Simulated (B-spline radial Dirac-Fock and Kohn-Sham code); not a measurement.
# Md¹⁹⁺: scattering cross sections and density moments

System: mendelevium as Md¹⁹⁺, [Xe] 4f14 5d10 5f2 6s2.

Calculated with a B-spline atomic structure program, using configuration-average Dirac-Fock orbitals.

- Sum of ⟨r⟩: 27.49 bohr
- Sum of ⟨r²⟩: 15.84 bohr²
- Sum of ⟨1/r⟩: 923.17 per bohr
- Langevin diamagnetic susceptibility: -12.5 × 10⁻⁶ cm³/mol
- Lamb shielding (α²/3)Σ⟨1/r⟩: 16390 ppm

Coherent scattering is the Thomson cross section weighted by f₀², without anomalous dispersion; incoherent scattering is Klein-Nishina weighted by S. The Lamb formula is the non-relativistic shielding expression. Electron correlation is left out.

```
hν (keV)  coherent (b)  incoherent (b)  incoherent per electron (b)
       2          4314          0.8848                       0.0108
      10          2478           9.407                        0.115
      20          1279           17.61                        0.215
      30         769.2           22.58                        0.275
     100         126.1           31.48                        0.384
     200         38.53           29.64                        0.361
     500         7.294           22.77                        0.278
    1000         1.956           17.03                        0.208
```

Incoherent scattering overtakes coherent scattering between 200 and 500 keV.
